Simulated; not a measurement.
Q: Charge is removed step by step from the 2s down level of I30+, starting from [He] 2s(up 1, down 1) 2p6 3s2 3p6 3d5. Method: scalar-relativistic Kohn-Sham, PBE, spin-polarised, spherical densities, point nucleus; open shells are filled with parallel spins first (spin-orbit coupling, left out, can overturn this in heavy ions); computed with a radial shooting solver on a logarithmic mesh with Libxc functionals. At the starting occupation the eigenvalue is -6384.1 eV. Estimate the energy to remove one whole electron from this level, the eigenvalue at the end, and how far E(n) bends from a straight line.

A: Delta-SCF 6464.1 eV; final eigenvalue -6551.1 eV; the deviation from the straight line is -20.918 eV at 0.5 electron removed, the largest on the grid computed. Slater's transition state (half an electron removed) gives 6467.8 eV. Integrating minus the eigenvalue over the occupation (Janak's theorem) gives 6467.8 eV. In this scalar-relativistic scheme the density is built from large components alone, so the theorem holds only approximately. The mean slope of the eigenvalue, de/dn, is 167 eV per electron.

Timing: 5 timed runs behind this took 0.13 to 0.15 s of wall time each (median 0.14 s), on one thread (processor not recorded).
